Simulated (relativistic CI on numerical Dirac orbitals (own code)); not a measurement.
Energy levels of Pa83+

Method of calculation: Dirac-Coulomb-Breit CI, KLI orbitals optimised for each configuration, model QED (radiative potential, 1s self-energy scaled to tabulated hydrogen-like ionisation energies), unscaled Slater integrals (own radial code, finite nucleus).

Configurations in the expansion (outside the closed core 1s2): 2s²2p⁴, 2s2p⁵, 2p⁶, 2s²2p³3s, 2s²2p³3p, 2p⁵3s, 2s²2p³3d, 2p⁵3p, 2p⁵3d, 2s2p⁴3s, 2s2p⁴3p, 2s2p⁴3d, 2s²2p³4s, 2s²2p³4p, 2s²2p³4d, 2s²2p³4f. Levels of other configurations are missing.

The lowest level is 2s²2p⁴ ³P2, with 67 % of that term; Hund's rules for 2s²2p⁴ give ³P with J = 2, in agreement.

| No. | Configuration | Term | J | E (Ry) | % | Next component (%) | jj configuration (%) |
| --- | --- | --- | --- | --- | --- | --- | --- |
| 1 | 2s²2p⁴ | ³P | 2 | 0.00 | 67 | 33 ¹D | 2p3/2^2 (100) |
| 2 | 2s²2p⁴ | ¹S | 0 | 6.19 | 66 | 34 ³P | 2p3/2^2 (100) |
| 3 | 2s²2p⁴ | ³P | 1 | 274.95 | 100 |  | 2p1/2 2p3/2^3 (100) |
| 4 | 2s²2p⁴ | ¹D | 2 | 276.23 | 67 | 33 ³P | 2p1/2 2p3/2^3 (100) |
| 5 | 2s2p⁵ | ³P° | 2 | 317.16 | 100 |  | 2s 2p3/2^3 (100) |
| 6 | 2s2p⁵ | ¹P° | 1 | 325.67 | 65 | 35 ³P° | 2s 2p3/2^3 (100) |
| 7 | 2s²2p⁴ | ³P | 0 | 554.78 | 66 | 34 ¹S | 2p3/2^4 (100) |
| 8 | 2s2p⁵ | ³P° | 0 | 593.64 | 100 |  | 2s 2p1/2 2p3/2^4 (100) |
| 9 | 2s2p⁵ | ³P° | 1 | 596.81 | 65 | 35 ¹P° | 2s 2p1/2 2p3/2^4 (100) |
| 10 | 2p⁶ | ¹S | 0 | 646.51 | 100 |  | closed (100) |
| 11 | 2p³(2P°)3s | ³P° | 2 | 956.46 | 49 | 23 ⁵S° | 2p3/2 3s (100) |
| 12 | 2p³(2P°)3s | ¹P° | 1 | 957.35 | 33 | 28 ³D° | 2p3/2 3s (100) |
| 13 | 2p³(2P°)3p | ³P | 1 | 969.20 | 33 | 19 ⁵P | 2p3/2 3p1/2 (100) |
| 14 | 2p³(2P°)3p | ³D | 2 | 969.21 | 26 | 22 ¹D | 2p3/2 3p1/2 (100) |
| 15 | 2p³(2P°)3p | ³D | 3 | 1048.35 | 51 | 23 ⁵P | 2p3/2 3p3/2 (100) |
| 16 | 2p³(4S°)3p | ³P | 1 | 1048.45 | 34 | 29 ¹P | 2p3/2 3p3/2 (100) |
| 17 | 2p³(2P°)3p | ³P | 2 | 1051.33 | 46 | 22 ¹D | 2p3/2 3p3/2 (100) |
| 18 | 2p³(2D°)3p | ³P | 0 | 1054.00 | 68 | 32 ¹S | 2p3/2 3p3/2 (100) |
| 19 | 2p³(2P°)3d | ³D° | 2 | 1059.70 | 33 | 29 ³F° | 2p3/2 3d3/2 (100) |
| 20 | 2p³(2P°)3d | ³F° | 3 | 1060.40 | 27 | 23 ¹F° | 2p3/2 3d3/2 (100) |
| 21 | 2p³(2P°)3d | ³D° | 1 | 1060.83 | 36 | 27 ³P° | 2p3/2 3d3/2 (100) |
| 22 | 2p³(2P°)3d | ³P° | 0 | 1061.44 | 66 | 23 ⁵D° | 2p3/2 3d3/2 (100) |
| 23 | 2p³(2P°)3d | ³F° | 4 | 1078.00 | 52 | 23 ⁵D° | 2p3/2 3d5/2 (100) |
| 24 | 2p³(4S°)3d | ³D° | 2 | 1079.16 | 34 | 29 ³P° | 2p3/2 3d5/2 (100) |
| 25 | 2p³(2P°)3d | ³D° | 3 | 1080.55 | 49 | 21 ¹F° | 2p3/2 3d5/2 (100) |
| 26 | 2p³(4S°)3d | ³D° | 1 | 1081.92 | 31 | 31 ¹P° | 2p3/2 3d5/2 (100) |
| 27 | 2p³(4S°)3s | ⁵S° | 2 | 1230.34 | 55 | 35 ³D° | 2p1/2 2p3/2^2 3s (100) |
| 28 | 2p³(4S°)3s | ³S° | 1 | 1231.53 | 56 | 44 ³D° | 2p1/2 2p3/2^2 3s (100) |
| 29 | 2p³(2D°)3s | ³D° | 3 | 1232.02 | 100 |  | 2p1/2 2p3/2^2 3s (100) |
| 30 | 2p³(2D°)3s | ¹D° | 2 | 1232.97 | 68 | 31 ³D° | 2p1/2 2p3/2^2 3s (100) |

Energies count from the lowest computed level; ° marks odd parity. Percentages are summed over parent terms; the parents shown are those of the largest component, closed shells are left out there. Filled j subshells are mostly left out of the jj labels.

The mean weight of the leading LS term, summed over parents, in these 30 levels is 58 %, and that of the leading jj configuration (from the same eigenvectors) 100 %, so jj coupling describes them better and the LS labels are nominal.

At this charge energies of transitions that change n are usually good to better than 1 %, and those within a shell (Δn = 0) to a few per cent.

LS names give the leading component of a level, which can be under half, so a name can repeat, a term be missing and a line seem to break the LS rules.

Run time: the calculation behind this took 0.6 s of wall time on one thread (processor not recorded).
